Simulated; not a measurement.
Compare A (`CBN[SiH2]C`) with its isomer B (`CNB[SiH2]C`).

Gas-phase electronic energies from the program, PBE0-D4/def2-TZVP geometries. CCSD(T)/CBS adds triple-zeta CCSD(T) − MP2 to the extrapolated MP2 energy (def2 sets, frozen cores). DFT in def2-TZVPP. B3LYP here is the variant with VWN-RPA as its local correlation; programs differ in this. One conformer a species, not always the lowest.

A:

```xyz
15

C    -1.491    0.751    1.136
B    -0.246    1.571    0.650
N     0.614    1.122   -0.368
Si    0.523   -0.367   -1.279
C     0.935   -1.860   -0.243
H    -2.388    1.380    1.121
H    -1.711   -0.158    0.569
H    -1.354    0.466    2.186
H     0.006    2.631    1.163
H     1.387    1.728   -0.599
H    -0.837   -0.523   -1.861
H     1.502   -0.229   -2.392
H     0.239   -1.958    0.593
H     0.876   -2.773   -0.842
H     1.946   -1.782    0.165
```

B:

```xyz
15

C     1.487   -1.375    1.713
N     0.634   -0.642    0.803
B     1.033    0.155   -0.258
Si   -0.338    1.086   -1.403
C    -2.106    0.740   -0.847
H     2.527   -1.202    1.439
H     1.341   -1.048    2.747
H     1.289   -2.450    1.666
H    -0.350   -0.753    0.999
H     2.215    0.256   -0.450
H    -0.112    2.564   -1.387
H    -0.194    0.665   -2.830
H    -2.268    1.079    0.180
H    -2.829    1.255   -1.482
H    -2.329   -0.330   -0.892
```

(1) Which isomer does CCSD(T)/CBS put lower? Give the gap. (Best estimate.)

(2) Give E(B) − E(A) in kcal/mol with PBE0-D4, B3LYP-D4, CCSD/def2-TZVPP, ωB97M-V, B3LYP, r2SCAN-D4, MP2/def2-TZVPP. (Best estimate.)

(3) Does the order hold for the free energy at 298.15 K (harmonic terms from PBE0-D4)? (Estimate.)

Largest T1 diagnostic: 0.013.

Answers

(1) The calculation gave: A, by 32.9 kcal/mol.

(2) The program gave: PBE0-D4 30.5, B3LYP-D4 32.1, CCSD/def2-TZVPP 32.7, ωB97M-V 33.7, B3LYP 31.2, r2SCAN-D4 32.4, MP2/def2-TZVPP 34.6. None reverses the order clearly.

(3) Computed: Yes: G(B) − G(A) = +33.6 kcal/mol, for one conformer each.

From PBE to PBE0 (25 % exact exchange), in def2-TZVPP and without D4, E(B) − E(A) moves by +2.0 kcal/mol. The D4 term adds +1.0 kcal/mol with B3LYP and +0.5 kcal/mol with PBE0; it sums over pairs of atoms, weighted by their polarisabilities, and B3LYP, whose exchange is more repulsive, gets the larger term.

Wall-clock times of runs on species here (15 atoms): PBE0-D4/def2-TZVPP single point (2 runs), 2.7 to 3.1 s each; r2SCAN-D4/def2-TZVPP single point (2 runs), 3.6 to 5 s each; B97M-V/def2-TZVPP single point (2 runs), 6.5 to 10 s each; wB97M-V/def2-TZVPP single point (2 runs), 9.5 to 13 s each; PBE0-D4/def2-TZVP vibrational analysis (2 runs), 2.9 to 3.6 min each; CCSD(T)/def2-TZVPP single point (2 runs), 6.9 to 13 min each. They ran on 4 threads of Arm Neoverse V2 or Intel Xeon Platinum 8581C. The hosts were shared, so the times are rough. The program was a development build.
